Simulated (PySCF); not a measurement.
Geometry (Å), X unknown:
| atom | x | y | z |
| --- | --- | --- | --- |
| C1 | 2.09 | -0.04 | 0.29 |
| C2 | 0.65 | -0.19 | 0.73 |
| C3 | -0.09 | -1.30 | 0.00 |
| C4 | -1.54 | -1.51 | 0.45 |
| X5 | -2.73 | 0.03 | 0.18 |
| H6 | 2.60 | 0.77 | 0.84 |
| H7 | 2.16 | 0.18 | -0.78 |
| H8 | 2.66 | -0.97 | 0.47 |
| H9 | 0.12 | 0.77 | 0.58 |
| H10 | 0.60 | -0.38 | 1.82 |
| H11 | 0.47 | -2.24 | 0.13 |
| H12 | -0.07 | -1.09 | -1.09 |
| H13 | -1.99 | -2.36 | -0.08 |
| H14 | -1.57 | -1.77 | 1.53 |
| H15 | -2.49 | 1.13 | 1.23 |
| H16 | -2.49 | 0.64 | -1.22 |
| H17 | -4.20 | -0.42 | 0.28 |

Total charge 0, multiplicity 1, PBE0-D3(BJ)/def2-SVP geometry.

GIAO shieldings of the other atoms, PBE0, dyall-v2z on X and pcJ-1 elsewhere, two-component X2C with screened spin–orbit coupling, gas phase (PySCF).

```csv
atoms,spin-free (ppm),with spin–orbit (ppm)
C1,168.0,169.2
C2,157.0,158.1
C3,151.1,152.2
C4,169.9,172.1
H6/H7/H8,30.38,30.39
H9/H10,30.15,30.16
H11/H12,29.90,29.88
H13/H14,30.27,30.19
H15/H16/H17,27.30,27.48
```

The difference holds spin–orbit coupling.

Question: What is X, and roughly what is its own shielding with spin–orbit coupling?

Answer: X is germanium (Ge); σ = 1764 ppm at X5. The compound is n-Butylgermane (CCC[CH2][GeH3], C$_{4}$H$_{12}$Ge).

Of two timed runs behind this (PBE0/pcJ-1 Ge:dyall-v2z NMR shielding; inputs of 17 atoms), the shorter took 2.8 min of wall time and the longer 3.6 min, on one thread of Arm Neoverse V1 or Intel Xeon at 2.5 GHz. The hosts were shared with other jobs.
